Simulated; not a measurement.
One change: `O=C=[N][Sn]([F])([F])[F]` becomes `C#[C][Sn]([F])([F])[F]`.

PBE0-D4/def2-TZVP geometries, multiplicity 1. Each molecule was computed in one conformer, which needn't be the lowest.

Elements past krypton have def2 core potentials.

```
                                      property  `O=C=[N][Sn]([F])([F])[F]`
size of the dipole moment (PBE/def2-TZVPP) / D                        0.75
             LUMO energy (PBE/def2-TZVPP) / eV                       -4.16
         LUMO energy (ωB97M-V/def2-TZVPP) / eV                       -1.00
       HOMO–LUMO gap (ωB97M-V/def2-TZVPP) / eV                       11.12
         HOMO energy (ωB97M-V/def2-TZVPP) / eV                      -12.12
          HOMO–LUMO gap (PBE0/def2-TZVPP) / eV                        6.68
```

(1) What does the change do to each property? (Best estimate.)

Answers

(1) Computed: 
```csv
property,`C#[C][Sn]([F])([F])[F]`,shift
size of the dipole moment (PBE/def2-TZVPP) / D,3.87,3.12
LUMO energy (PBE/def2-TZVPP) / eV,-3.21,0.95
LUMO energy (ωB97M-V/def2-TZVPP) / eV,0.02,1.02
HOMO–LUMO gap (ωB97M-V/def2-TZVPP) / eV,12.00,0.88
HOMO energy (ωB97M-V/def2-TZVPP) / eV,-11.98,0.14
HOMO–LUMO gap (PBE0/def2-TZVPP) / eV,7.54,0.86
```

With PBE0 the HOMO rises by 0.17 eV and the LUMO rises by 1.03 eV, so the gap widens by about 0.86 eV. PBE moves the HOMO by -0.03 eV and ωB97M-V by 0.14 eV. Dipoles are sizes alone; their direction can turn.

Positive LUMOs are unbound, so they and the gaps depend on the basis.

Wall-clock times of runs on species here (7 atoms): PBE0-D4/def2-TZVPP single point (2 runs), 2 to 2.8 s each; B97M-V/def2-TZVPP single point (2 runs), 5.5 to 7.5 s each; wB97M-V/def2-TZVPP single point (2 runs), 7 to 10 s each; PBE0-D4/def2-TZVP relaxation (2 runs), 17 to 32 s each; PBE0-D4/def2-TZVP vibrational analysis (2 runs), 91 s to 2.2 min each. They ran on 4 threads of Arm Neoverse V2 or Intel Xeon at 2.8 GHz. The hosts were shared, so the times are rough. The program was a development build.
